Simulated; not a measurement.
Values are calculated unless marked as measured or tabulated.
Species: Md+. Configuration: [Rn] 5f13 7s1 (the NIST ground configuration). Level of theory: scalar-relativistic Kohn-Sham, BLYP, spin-polarised, spherical densities, finite nucleus; open shells are filled with parallel spins first (spin-orbit coupling, left out, can overturn this in heavy ions); Fermi nuclear charge, rms radius 5.89 fm (estimated from 0.836 A^(1/3) + 0.57 fm) (a radial shooting solver on a logarithmic mesh with Libxc functionals).

Normalised radial functions P(r) = r R(r), r in bohr:

r         6s down  6p down  7s down
0.002439   0.1383   0.0125   0.0429
0.002862   0.1446   0.0159   0.0448
0.003332   0.1489   0.0200   0.0461
0.00391    0.1510   0.0253   0.0468
0.004588   0.1498   0.0319   0.0464
0.005384   0.1443   0.0401   0.0447
0.006319   0.1335   0.0500   0.0414
0.007415   0.1164   0.0619   0.0361
0.008701   0.0920   0.0759   0.0285
0.01021    0.0598   0.0918   0.0185
0.01189    0.0219   0.1086   0.0068
0.01395   -0.0247   0.1272  -0.0077
0.01637   -0.0760   0.1455  -0.0236
0.01921   -0.1280   0.1616  -0.0397
0.02254   -0.1749   0.1725  -0.0542
0.02646   -0.2088   0.1746  -0.0647
0.03105   -0.2207   0.1638  -0.0683
0.03643   -0.2019   0.1359  -0.0625
0.04241   -0.1501   0.0912  -0.0464
0.04977   -0.0600   0.0251  -0.0185
0.05841    0.0570  -0.0555   0.0178
0.06854    0.1796  -0.1391   0.0558
0.08044    0.2755  -0.2075   0.0854
0.09439    0.3081  -0.2385   0.0953
0.1108     0.2491  -0.2120   0.0768
0.13       0.0951  -0.1195   0.0288
0.1513    -0.1084   0.0184  -0.0344
0.1776    -0.3140   0.1800  -0.0978
0.2084    -0.4221   0.3019  -0.1304
0.2446    -0.3619   0.3256  -0.1103
0.287     -0.1255   0.2195  -0.0354
0.3368     0.2104   0.0019   0.0692
0.3952     0.5035  -0.2538   0.1578
0.4638     0.6067  -0.4427   0.1835
0.54       0.4572  -0.4759   0.1280
0.6336     0.0723  -0.3213  -0.0004
0.7436    -0.4129  -0.0106  -0.1514
0.8726    -0.8311   0.3602  -0.2629
1.024     -1.0620   0.6837  -0.2881
1.202     -1.0741   0.8833  -0.2122
1.41      -0.9154   0.9327  -0.0529
1.655     -0.6729   0.8522   0.1505
1.927     -0.4409   0.6985   0.3427
2.261     -0.2457   0.5072   0.5054
2.653     -0.1176   0.3289   0.6011
3.113     -0.0477   0.1894   0.6196
3.654     -0.0160   0.0955   0.5656
4.288     -0.0043   0.0414   0.4590
5.032     -0.0009   0.0150   0.3300
5.905     -0.0001   0.0045   0.2082
6.874     0.0000   0.0011   0.1176
8.067     0.0000   0.0002   0.0550
9.466     0.0000   0.0000   0.0215
11.11     0.0000   0.0000   0.0068

6s down: eigenvalue -68.185 eV, 5 radial nodes at r = 0.0129, 0.0542, 0.140, 0.305, 0.649 bohr, <r> = 1.23 bohr, 90 % of the charge inside 1.75 bohr. 6p down: eigenvalue -31.800 eV, 4 radial nodes at r = 0.0524, 0.149, 0.337, 0.747 bohr, <r> = 1.58 bohr, 90 % of the charge inside 2.31 bohr. 7s down (empty): eigenvalue -9.441 eV, 6 radial nodes at r = 0.0128, 0.0542, 0.140, 0.304, 0.633, 1.47 bohr, <r> = 3.45 bohr, 90 % of the charge inside 5.02 bohr.

The run behind this took 0.39 s of wall time on one thread (processor not recorded).
